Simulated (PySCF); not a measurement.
Compound: C₃H₇BF₂Se.
Geometry (GFN2-xTB, Å), atoms numbered from 1 in this order:
```
atom  x, y, z in Å
C1     2.8288   -0.3147   -0.1717
Se2    1.5105    0.8251    0.7085
C3    -0.0903   -0.0672   -0.0347
C4    -1.3688    0.6140    0.4380
B5    -2.6929   -0.0279   -0.1337
F6    -2.7098   -1.0557   -0.9576
F7    -3.8885    0.4289    0.1751
H8     2.6688   -1.3460    0.1329
H9     2.7280   -0.2133   -1.2496
H10    3.8137    0.0184    0.1430
H11   -0.0033   -0.0297   -1.1218
H12   -0.0571   -1.1093    0.2876
H13   -1.4033    0.6029    1.5325
H14   -1.3367    1.6741    0.1646
```

The closed-shell SCF was solved with PySCF and density fitting under several settings on one GFN2-xTB geometry (grid level 2 and gas phase unless stated).

```tsv
settings	basis functions	SCF cycles	E (Eh)	HOMO (eV)	LUMO (eV)	dipole (D)
PBE0/pcSseg-1	178	12	-2743.8105	-6.14	0.20	1.41
PBE0/def2-SVPD	223	11	-2743.5682	-6.19	-0.17	1.46
PBE0/def2-SVPD, fitting basis def2-universal-jkfit	223	10	-2743.5682	-6.19	-0.17	1.46
B97-2/def2-SVPD, fitting basis def2-universal-jkfit, damping 0.2 at the start, DIIS from the seventh cycle	223	14	-2744.7450	-5.94	-0.17	1.44
PBE0/6-31G, grid level 3	95	11	-2743.6425	-6.10	0.20	1.61
```

Question: Estimate the rows for these settings: (1) KT3/def2-SVPD, IEF-PCM dimethylsulfoxide, start guess huckel; (2) CAM-B3LYP/ANO-RCC-VDZP, fitting basis def2-qzvpp-jkfit; (3) BHandHLYP/pcSseg-1, start guess atom, damping 0.3 at the start, DIIS from the seventh cycle.

Answer: 
| settings | basis functions | SCF cycles | E (Eh) | HOMO (eV) | LUMO (eV) | dipole (D) |
| --- | --- | --- | --- | --- | --- | --- |
| KT3/def2-SVPD, IEF-PCM dimethylsulfoxide, start guess huckel | 223 | 15 | -2757.7054 | -5.10 | -0.89 | 1.72 |
| CAM-B3LYP/ANO-RCC-VDZP, fitting basis def2-qzvpp-jkfit | 146 | 10 | -2726.3257 | -7.49 | 0.82 | 1.53 |
| BHandHLYP/pcSseg-1, start guess atom, damping 0.3 at the start, DIIS from the seventh cycle | 178 | 11 | -2744.2827 | -7.17 | 1.17 | 1.47 |

Question: Over all rows, what range does the HOMO–LUMO gap span?

Answer: From 4.21 eV (KT3/def2-SVPD, IEF-PCM dimethylsulfoxide, start guess huckel) to 8.34 eV (BHandHLYP/pcSseg-1, start guess atom, damping 0.3 at the start, DIIS from the seventh cycle). The functional of the narrowest has no exact exchange, that of the widest 50 % exact exchange.

Question: Compare two rows with the functional PBE0: PBE0/pcSseg-1 and PBE0/def2-SVPD, fitting basis def2-universal-jkfit. Which energy is lower, and by how much?

Answer: PBE0/pcSseg-1 (178 functions) lies 0.2423 Eh or 152 kcal/mol below PBE0/def2-SVPD, fitting basis def2-universal-jkfit (223 functions). The smaller set gives the lower energy; the two sets aren't nested, so the variational bound doesn't order them by size.

Cycle counts include a coarse-grid stage where the run had one. KT3 was designed for NMR shieldings or shifts; total energies of different functionals aren't comparable. ANO-RCC sets were contracted for a scalar-relativistic Hamiltonian, but ran non-relativistically here. The structure is a single GFN2-xTB conformer; no vibrational corrections.

Time and hardware: 8 timed runs behind this (inputs of 14 atoms) took 9.6 to 47 s of wall time each (median 24 s), on one thread of AMD EPYC 7R13. Of these: PBE0/6-31G NMR shielding, 9.6 s; PBE0/pcSseg-1 NMR shielding, 19 s; TDDFT CAM-B3LYP/ANO-RCC-VDZP, 22 s; BHandHLYP/pcSseg-1 NMR shielding, 27 s; TDDFT PBE0/def2-SVPD (2 runs), 25 to 32 s each; TDDFT B97-2/def2-SVPD, 47 s. This isn't a like-for-like benchmark. The hosts were shared with other jobs.
